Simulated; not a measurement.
# Nudged elastic band run: ClH5OSn

Input:

```yaml
crystal:
  periodic: [false, false, false]
  atoms:
    - { symbol: Sn, position_ang: [-0.142744, 0.134982, -0.120605] }
    - { symbol: O, position_ang: [0.041342, -0.15067, 1.858326] }
    - { symbol: H, position_ang: [-0.748178, -0.024901, 2.38152] }
    - { symbol: H, position_ang: [1.454872, 0.327688, -0.641614] }
    - { symbol: H, position_ang: [-1.073908, 1.554671, -0.283908] }
    - { symbol: H, position_ang: [-0.941327, -1.217847, -0.767363] }
    - { symbol: Cl, position_ang: [1.67936, -2.613599, 1.695817] }
    - { symbol: H, position_ang: [0.971684, -1.554824, 2.021725] }
basis:
  gaussian: { orbitals: def2-SVP }
hamiltonian:
  xc: { name: BHLYP }
  dispersion: d4
neb:
  order_check: false
  images: 9
  f_tol: 0.05
  max_iterations: 49
  final_atoms:
    - { symbol: Sn, position_ang: [0.40781665, -0.15631476, -0.37501707] }
    - { symbol: O, position_ang: [-0.59538855, -0.36995565, 2.4364158] }
    - { symbol: H, position_ang: [-1.228779, -1.06419452, 2.61032961] }
    - { symbol: H, position_ang: [1.16650535, -0.15836793, -1.90639306] }
    - { symbol: H, position_ang: [0.34119044, 1.40742183, 0.2669876] }
    - { symbol: H, position_ang: [-1.05168563, -1.01567661, -0.45206785] }
    - { symbol: Cl, position_ang: [1.94409743, -1.41925291, 0.94334851] }
    - { symbol: H, position_ang: [0.2573443, -0.76815945, 2.62029446] }
  initial_path:
    images:
      - { positions_ang: [[-0.142744, 0.134982, -0.120605], [0.041342, -0.15067, 1.858326], [-0.748178, -0.024901, 2.38152], [1.454872, 0.327688, -0.641614], [-1.073908, 1.554671, -0.283908], [-0.941327, -1.217847, -0.767363], [1.67936, -2.613599, 1.695817], [0.971684, -1.554824, 2.021725]] }
      - { positions_ang: [[-0.11677925, 0.11001398, -0.0947469], [0.03711583, -0.1250623, 1.95030387], [-0.77516852, -0.08250384, 2.43806072], [1.48777468, 0.26731382, -0.63209646], [-1.02848644, 1.53059305, -0.33485855], [-0.9199569, -1.25527833, -0.72971608], [1.62806769, -2.51952256, 1.51909453], [0.92853391, -1.47005382, 2.02785687]] }
      - { positions_ang: [[-0.0908145, 0.08504595, -0.0688888], [0.03288966, -0.0994546, 2.04228174], [-0.80215903, -0.14010667, 2.49460145], [1.52067736, 0.20693963, -0.62257892], [-0.98306488, 1.5065151, -0.38580911], [-0.8985868, -1.29270965, -0.69206917], [1.57677538, -2.42544612, 1.34237206], [0.88538382, -1.38528364, 2.03398875]] }
      - { positions_ang: [[-0.06484976, 0.06007793, -0.04303071], [0.02866349, -0.0738469, 2.13425962], [-0.82914955, -0.19770951, 2.55114217], [1.55358005, 0.14656545, -0.61306137], [-0.93764332, 1.48243715, -0.43675966], [-0.8772167, -1.33014098, -0.65442225], [1.52548307, -2.33136969, 1.16564958], [0.84223372, -1.30051345, 2.04012062]] }
      - { positions_ang: [[-0.03888501, 0.0351099, -0.01717261], [0.02443732, -0.0482392, 2.22623749], [-0.85614007, -0.25531235, 2.60768289], [1.58648273, 0.08619127, -0.60354383], [-0.89222176, 1.4583592, -0.48771022], [-0.8558466, -1.36757231, -0.61677533], [1.47419076, -2.23729325, 0.98892711], [0.79908363, -1.21574327, 2.0462525]] }
      - { positions_ang: [[-0.01292026, 0.01014188, 0.00868549], [0.02021115, -0.0226315, 2.31821536], [-0.88313058, -0.31291519, 2.66422362], [1.61938541, 0.02581708, -0.59402629], [-0.8468002, 1.43428125, -0.53866077], [-0.8344765, -1.40500363, -0.57912842], [1.42289845, -2.14321681, 0.81220464], [0.75593354, -1.13097309, 2.05238437]] }
      - { positions_ang: [[0.07122712, -0.02314945, -0.06805502], [-0.10290879, -0.09209633, 2.34185545], [-0.95226027, -0.46317105, 2.65344482], [1.5288094, -0.01101992, -0.85649964], [-0.60920207, 1.42890937, -0.3775311], [-0.87791833, -1.32713823, -0.5537163], [1.52713825, -1.99842403, 0.83843341], [0.65621569, -1.05841036, 2.16596639]] }
      - { positions_ang: [[0.1553745, -0.05644078, -0.14479554], [-0.22602873, -0.16156116, 2.36549553], [-1.02138995, -0.61342692, 2.64266602], [1.43823339, -0.04785692, -1.118973], [-0.37160395, 1.42353748, -0.21640142], [-0.92136015, -1.24927282, -0.52830419], [1.63137804, -1.85363125, 0.86466219], [0.55649785, -0.98584763, 2.27954841]] }
      - { positions_ang: [[0.23952189, -0.08973211, -0.22153605], [-0.34914867, -0.23102599, 2.38913562], [-1.09051963, -0.76368279, 2.63188722], [1.34765738, -0.08469393, -1.38144635], [-0.13400582, 1.4181656, -0.05527175], [-0.96480198, -1.17140742, -0.50289207], [1.73561784, -1.70883847, 0.89089096], [0.45678, -0.91328491, 2.39313042]] }
      - { positions_ang: [[0.32366927, -0.12302343, -0.29827656], [-0.47226861, -0.30049082, 2.41277571], [-1.15964932, -0.91393865, 2.62110842], [1.25708137, -0.12153093, -1.64391971], [0.10359231, 1.41279371, 0.10585793], [-1.0082438, -1.09354202, -0.47747996], [1.83985763, -1.56404569, 0.91711973], [0.35706215, -0.84072218, 2.50671244]] }
      - { positions_ang: [[0.40781665, -0.15631476, -0.37501707], [-0.59538855, -0.36995565, 2.4364158], [-1.228779, -1.06419452, 2.61032961], [1.16650535, -0.15836793, -1.90639306], [0.34119044, 1.40742183, 0.2669876], [-1.05168563, -1.01567661, -0.45206785], [1.94409743, -1.41925291, 0.94334851], [0.2573443, -0.76815945, 2.62029446]] }
```

Run as:

```bash
$ dft run input.yaml --threads 1 --pin off --max-ram 2048MiB --backend cpu --events-out ev --progress --plain --runs-dir out
```

Output, in part (warnings, iteration lines, the closing report on the highest movable image, with atoms numbered from 0):

```
NEB end point (image 0): max|allowed force component| = 6.879e-3 eV/Å (the criterion of neb.relax_end_points is 1.000e-2)
NEB end point (image 10): max|allowed force component| = 1.556e-2 eV/Å (the criterion of neb.relax_end_points is 1.000e-2)
NEB iter   1: max|band force component| = 3.389e0 eV/Å  barrier→ = 1.6422 eV  barrier← = 2.4281 eV  Δτ_max = 0.1974 Å  (251 SCF iters)
NEB iter   2: max|band force component| = 2.550e0 eV/Å  barrier→ = 0.8667 eV  barrier← = 1.6525 eV  Δτ_max = 0.2000 Å  (243 SCF iters)
NEB iter   3: max|band force component| = 1.030e1 eV/Å  barrier→ = 1.0363 eV  barrier← = 1.8221 eV  Δτ_max = 0.0986 Å  (241 SCF iters)
NEB iter   4: max|band force component| = 4.291e0 eV/Å  barrier→ = 0.4314 eV  barrier← = 1.2172 eV  Δτ_max = 0.2000 Å  (228 SCF iters)
NEB iter   5: max|band force component| = 4.414e0 eV/Å  barrier→ = 0.4490 eV  barrier← = 1.2348 eV  Δτ_max = 0.1008 Å  (238 SCF iters)
NEB iter   6: max|band force component| = 9.381e-1 eV/Å  barrier→ = 0.3187 eV  barrier← = 1.1045 eV  Δτ_max = 0.1990 Å  (230 SCF iters)
NEB iter   7: max|band force component| = 2.179e0 eV/Å  barrier→ = 0.3060 eV  barrier← = 1.0918 eV  Δτ_max = 0.0806 Å  (237 SCF iters)
NEB iter   8: max|band force component| = 6.692e-1 eV/Å  barrier→ = 0.2386 eV  barrier← = 1.0245 eV  Δτ_max = 0.0988 Å  (230 SCF iters)
NEB iter   9: max|band force component| = 9.304e-1 eV/Å  barrier→ = 0.2378 eV  barrier← = 1.0237 eV  Δτ_max = 0.0500 Å  (234 SCF iters)
NEB iter  10: max|band force component| = 4.593e-1 eV/Å  barrier→ = 0.2286 eV  barrier← = 1.0144 eV  CI = image 2  Δτ_max = 0.0496 Å  (234 SCF iters)
NEB iter  11: max|band force component| = 2.081e-1 eV/Å  barrier→ = 0.2169 eV  barrier← = 1.0027 eV  CI = image 2  Δτ_max = 0.0993 Å  (226 SCF iters)
NEB iter  12: max|band force component| = 1.142e-1 eV/Å  barrier→ = 0.2117 eV  barrier← = 0.9975 eV  CI = image 2  Δτ_max = 0.0982 Å  (223 SCF iters)
NEB iter  13: max|band force component| = 1.666e-1 eV/Å  barrier→ = 0.2097 eV  barrier← = 0.9955 eV  CI = image 2  Δτ_max = 0.0500 Å  (226 SCF iters)
NEB iter  14: max|band force component| = 1.447e-1 eV/Å  barrier→ = 0.2086 eV  barrier← = 0.9944 eV  CI = image 2  Δτ_max = 0.0494 Å  (229 SCF iters)
NEB iter  15: max|band force component| = 1.881e-1 eV/Å  barrier→ = 0.2082 eV  barrier← = 0.9940 eV  CI = image 2  Δτ_max = 0.0247 Å  (226 SCF iters)
NEB iter  16: max|band force component| = 1.529e-1 eV/Å  barrier→ = 0.2079 eV  barrier← = 0.9937 eV  CI = image 2  Δτ_max = 0.0248 Å  (223 SCF iters)
NEB iter  17: max|band force component| = 1.137e-1 eV/Å  barrier→ = 0.2077 eV  barrier← = 0.9936 eV  CI = image 2  Δτ_max = 0.0493 Å  (220 SCF iters)
NEB iter  18: max|band force component| = 1.503e-1 eV/Å  barrier→ = 0.2076 eV  barrier← = 0.9934 eV  CI = image 2  Δτ_max = 0.0979 Å  (221 SCF iters)
NEB iter  19: max|band force component| = 1.523e-1 eV/Å  barrier→ = 0.2075 eV  barrier← = 0.9933 eV  CI = image 2  Δτ_max = 0.0491 Å  (228 SCF iters)
NEB iter  20: max|band force component| = 1.612e-1 eV/Å  barrier→ = 0.2074 eV  barrier← = 0.9932 eV  CI = image 2  Δτ_max = 0.0246 Å  (220 SCF iters)
NEB iter  21: max|band force component| = 1.613e-1 eV/Å  barrier→ = 0.2074 eV  barrier← = 0.9932 eV  CI = image 2  Δτ_max = 0.0247 Å  (209 SCF iters)
NEB iter  22: max|band force component| = 1.462e-1 eV/Å  barrier→ = 0.2074 eV  barrier← = 0.9932 eV  CI = image 2  Δτ_max = 0.0496 Å  (205 SCF iters)
NEB iter  23: max|band force component| = 4.563e-1 eV/Å  barrier→ = 0.2074 eV  barrier← = 0.9932 eV  CI = image 2  Δτ_max = 0.0247 Å  (206 SCF iters)
NEB iter  24: max|band force component| = 1.057e-1 eV/Å  barrier→ = 0.2074 eV  barrier← = 0.9932 eV  CI = image 2  Δτ_max = 0.0491 Å  (204 SCF iters)
NEB iter  25: max|band force component| = 9.102e-2 eV/Å  barrier→ = 0.2074 eV  barrier← = 0.9932 eV  CI = image 2  Δτ_max = 0.0978 Å  (210 SCF iters)
NEB iter  26: max|band force component| = 9.981e-2 eV/Å  barrier→ = 0.2074 eV  barrier← = 0.9932 eV  CI = image 2  Δτ_max = 0.1931 Å  (217 SCF iters)
NEB iter  27: max|band force component| = 1.232e-1 eV/Å  barrier→ = 0.2074 eV  barrier← = 0.9932 eV  CI = image 2  Δτ_max = 0.0957 Å  (215 SCF iters)
NEB iter  28: max|band force component| = 2.062e-1 eV/Å  barrier→ = 0.2074 eV  barrier← = 0.9932 eV  CI = image 2  Δτ_max = 0.0503 Å  (214 SCF iters)
NEB iter  29: max|band force component| = 5.870e-1 eV/Å  barrier→ = 0.2074 eV  barrier← = 0.9932 eV  CI = image 2  Δτ_max = 0.0249 Å  (214 SCF iters)
NEB iter  30: max|band force component| = 2.314e-1 eV/Å  barrier→ = 0.2074 eV  barrier← = 0.9932 eV  CI = image 2  Δτ_max = 0.0496 Å  (204 SCF iters)
NEB iter  31: max|band force component| = 1.786e-1 eV/Å  barrier→ = 0.2074 eV  barrier← = 0.9932 eV  CI = image 2  Δτ_max = 0.0496 Å  (211 SCF iters)
NEB iter  32: max|band force component| = 1.157e-1 eV/Å  barrier→ = 0.2074 eV  barrier← = 0.9932 eV  CI = image 2  Δτ_max = 0.0273 Å  (210 SCF iters)
NEB iter  33: max|band force component| = 8.353e-2 eV/Å  barrier→ = 0.2074 eV  barrier← = 0.9932 eV  CI = image 2  Δτ_max = 0.0131 Å  (204 SCF iters)
NEB iter  34: max|band force component| = 3.989e-2 eV/Å  barrier→ = 0.2074 eV  barrier← = 0.9932 eV  CI = image 2  Δτ_max = 0.0000 Å  (391 SCF iters)
Total energy: -20473.67833352 eV, -752.3938011991 hartree
Atom 0 at    -0.009788    -0.027184    -0.121705 Å, force    -0.000061    -0.000004    -0.000001 eV/Å
Atom 1 at     0.108022    -0.149292     1.965060 Å, force     0.000082     0.000089     0.000015 eV/Å
Atom 2 at    -0.689262    -0.139087     2.496520 Å, force    -0.000054    -0.000033    -0.000036 eV/Å
Atom 3 at     1.560923     0.275796    -0.645257 Å, force     0.000003     0.000021     0.000011 eV/Å
Atom 4 at    -0.973778     1.387525    -0.165429 Å, force    -0.000006    -0.000021     0.000001 eV/Å
Atom 5 at    -0.877728    -1.345264    -0.720340 Å, force     0.000028     0.000006    -0.000006 eV/Å
Atom 6 at     1.432362    -2.387522     1.345884 Å, force    -0.000063    -0.000028     0.000014 eV/Å
Atom 7 at     0.690350    -1.159472     1.989165 Å, force     0.000071    -0.000030     0.000001 eV/Å
Dipole moment:    -0.743219     0.758930    -0.210981 e Å
```

The run converged. The profile has 2 maxima (images 2, 7) with wells between them (image 5): this band takes more than one step, which may be the mechanism or a detour left from its start path. A vibrational analysis at the climbing image gives one clearly imaginary mode, 498i cm⁻¹: a first-order saddle point. The orbitals stay closed-shell, which can raise the energy where a bond breaks towards radicals; this wasn't checked here.

Final band (atoms are numbered from 1 in the order of the input):

```
image  path coordinate (Å)  energy (kJ/mol)  Sn1–O2 (Å)  Cl7–H8 (Å)  Sn1–Cl7 (Å)
    0                 0.00              0.0        2.01        1.31         3.76
    1                 0.43              4.9        2.03        1.35         3.39
    2                 0.86             20.0        2.09        1.57         3.13
    3                 1.71            -15.0        2.34        2.05         2.57
    4                 2.57            -44.8        2.90        2.26         2.42
    5                 3.43            -67.7        3.12        2.38         2.39
    6                 4.28            -63.8        3.59        2.43         2.38
    7                 5.14            -61.6        3.70        2.43         2.38
    8                 5.99            -64.3        3.54        2.43         2.38
    9                 6.85            -71.1        3.25        2.43         2.38
   10                 7.71            -75.8        2.99        2.47         2.39
```

Run time: 10 min on 1 thread of Intel(R) Xeon(R) 6975P-C (Granite Rapids), on a shared host, peak memory 0.19 GiB.
